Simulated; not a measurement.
All-electron atom: Am II in [Rn] 5f7 7s1.

All-electron calculation, scalar-relativistic Kohn-Sham, LDA (Slater exchange, Perdew-Wang correlation), spin-polarised, spherical densities, point nucleus; open shells are filled with parallel spins first (spin-orbit coupling, left out, can overturn this in heavy ions). Program: a radial shooting solver on a logarithmic mesh with Libxc functionals.

Energy parts (hartree):
| part | energy |
|---|---|
| total | -30375.4797 |
| kinetic | 36291.2622 |
| electron-nucleus | -77419.0548 |
| Hartree | 11238.1600 |
| exchange-correlation | -485.8471 |

Orbitals (lengths in bohr, moments of r in powers of bohr; <r^-3> diverges for s and p1/2):
| orbital | occ. | eigenvalue (hartree) | <r^4> | <r^-3> |
|---|---|---|---|---|
| 1s up | 1 | -4614.782 | 1.642e-07 | - |
| 1s down | 1 | -4614.782 | 1.642e-07 | - |
| 2s up | 1 | -873.7341 | 0.00002215 | - |
| 2s down | 1 | -873.7325 | 0.00002215 | - |
| 2p up | 3 | -716.9574 | 0.00002091 | 54530 |
| 2p down | 3 | -716.9559 | 0.00002090 | 54530 |
| 3s up | 1 | -222.9939 | 0.0007806 | - |
| 3s down | 1 | -222.9681 | 0.0007805 | - |
| 3p up | 3 | -179.8537 | 0.0009564 | 13390 |
| 3p down | 3 | -179.8270 | 0.0009563 | 13390 |
| 3d up | 5 | -144.4142 | 0.0007411 | 1443 |
| 3d down | 5 | -144.3925 | 0.0007409 | 1444 |
| 4s up | 1 | -57.97831 | 0.01553 | - |
| 4s down | 1 | -57.95890 | 0.01552 | - |
| 4p up | 3 | -43.91453 | 0.02198 | 3584 |
| 4p down | 3 | -43.89654 | 0.02196 | 3584 |
| 4d up | 5 | -30.46058 | 0.02733 | 354.3 |
| 4d down | 5 | -30.44084 | 0.02728 | 354.3 |
| 4f up | 7 | -16.42450 | 0.02985 | 80.31 |
| 4f down | 7 | -16.39698 | 0.02972 | 80.32 |
| 5s up | 1 | -13.23139 | 0.2685 | - |
| 5s down | 1 | -13.14491 | 0.2660 | - |
| 5p up | 3 | -8.81053 | 0.4498 | 881.9 |
| 5p down | 3 | -8.70124 | 0.4450 | 889.8 |
| 5d up | 5 | -4.35475 | 0.9060 | 71.65 |
| 5d down | 5 | -4.22448 | 0.8989 | 72.45 |
| 5f up | 7 | -0.37262 | 11.95 | 7.291 |
| 5f down | 0 | -0.24425 | 18.84 | 6.943 |
| 6s up | 1 | -2.15409 | 6.548 | - |
| 6s down | 1 | -2.02455 | 6.827 | - |
| 6p up | 3 | -1.11437 | 17.38 | 136.4 |
| 6p down | 3 | -1.01303 | 18.83 | 129.1 |
| 7s up | 1 | -0.35765 | 317.6 | - |
| 7s down | 0 | -0.31171 | 384.7 | - |

The highest occupied level is 7s up at -9.732 eV. For comparison, the ionisation energy in NIST's Atomic Spectra Database is 11.7 eV (semi-empirical). In exact Kohn-Sham theory the highest level is minus the ionisation energy, but local and semilocal functionals leave it too shallow, through self-interaction and a potential that decays too fast; potentials with the right tail come closer.

Timing: the run behind this took 0.36 s on one thread (processor not recorded).
